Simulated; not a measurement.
Gas-phase electronic energies from the program, PBE0-D4/def2-TZVP geometries. CBS: MP2 limit from def2 TZ/QZ plus the TZ coupled-cluster correction, frozen cores. DFT in def2-TZVPP. For Se outer-core shells are correlated without core-valence functions, which leaves a few kJ/mol of doubt a bond. Scalar relativity is left out up to krypton. Each species was taken in one conformer, which may not be the lowest.

Consider the substitution at a C–Se bond: `C[Se]BF` + `CN[SiH2]O` → `CN[SiH2]OC` + `FB[SeH]`.

| level | ΔE (kJ/mol) |
| --- | --- |
| PBE-D4 | 51.1 |
| r2SCAN-D4 | 49.8 |
| PBE0-D4 | 50.1 |
| ωB97X-V | 45.2 |
| PBE | 52.2 |
| r2SCAN | 50.5 |
| CCSD/def2-TZVPP | 49.1 |
| MP2/CBS(def2) | 60.4 |

Question: What does CCSD(T)/CBS give? (Estimate.)

Answer: Computed: +52.9 kJ/mol. The listed levels differ from it by -1.8, -3.1, -2.8, -7.7, -0.7, -2.4, -3.8, 7.5 kJ/mol.

Largest T1 diagnostic among the species: 0.012.

In def2-TZVPP, CCSD(T) changes the Hartree–Fock value by +13.3 kJ/mol (the triples alone add +1.9 kJ/mol) and MP2 changes it by +20.8 kJ/mol.

CCSD(T)/CBS has its own doubt, a few kJ/mol and more with outer-core shells, so smaller differences from it don't rank the levels.

Wall times of runs on species here (5 to 14 atoms): PBE-D4/def2-TZVPP single point (4 runs), 1.4 to 2.7 s each on 2 threads, plus one NVIDIA H100 GPU for one of the runs; PBE0-D4/def2-TZVP vibrational analysis (3 runs), 41 s to 2.4 min each on 2 threads. They ran on AMD EPYC 7R13 or Arm Neoverse V2 (where recorded). Some hosts and some GPUs were shared, and the program was a development build.
